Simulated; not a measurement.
Spin polarisation of the 7s1 shell in neutral francium. Start: [Rn] 7s(up 0.5, down 0.5); electrons of 7s are moved from spin down to spin up, other shells keep equal spins. Calculated with a radial shooting solver on a logarithmic mesh with Libxc functionals: non-relativistic Kohn-Sham, BLYP, spin-polarised, spherical densities, point nucleus.

\begin{tabular}{lrrrr}
moment (Bohr magnetons) & E - E(0) (eV) & e(7s up) (eV) & e(7s down) (eV) & 6p down minus up (eV) \\ \hline
0 & 0.000 & -1.861 & -1.861 & 0.000 \\
0.25 & -0.003 & -1.889 & -1.833 & 0.010 \\
0.5 & -0.014 & -1.917 & -1.801 & 0.020 \\
0.75 & -0.033 & -1.948 & -1.753 & 0.031 \\
\end{tabular}

At moment 0.75 the spin-polarisation energy is -0.033 eV and the 7s exchange splitting 0.194 eV, that is 0.259 eV per Bohr magneton; E = -I m^2/4 would give I = 0.236 eV.

Time and hardware: 5 timed runs behind this took 0.22 to 0.24 s of wall time each (median 0.23 s), on one thread (processor not recorded).
